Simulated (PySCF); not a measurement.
## Finite-field polarisability of Cd²⁺ (cadmium, charge +2)

[Kr] 4d10, closed-shell 1S. All numbers are calculated (PySCF 2.14, scalar relativity through the core potential, in def2-QZVPPD with the def2 core potential (28 electrons)). Frozen: 4s2 4p6. Energy changes in a uniform field (μhartree):

```
axis  F (au)        HF       MP2      CCSD   CCSD(T)
   x  0.0064   -99.892  -104.145  -102.764  -103.712
   x  0.0128  -399.635  -416.661  -411.133  -414.930
```

Derive α along x at CCSD(T) from the two fields.

With ΔE = −αF²/2 − γF⁴/24, α = −(16 ΔE(F) − ΔE(2F))/(6F²) = 5.064 bohr³.

And the mean polarisability at each level?

HF 4.877, MP2 5.085, CCSD 5.017, CCSD(T) 5.064 bohr³.
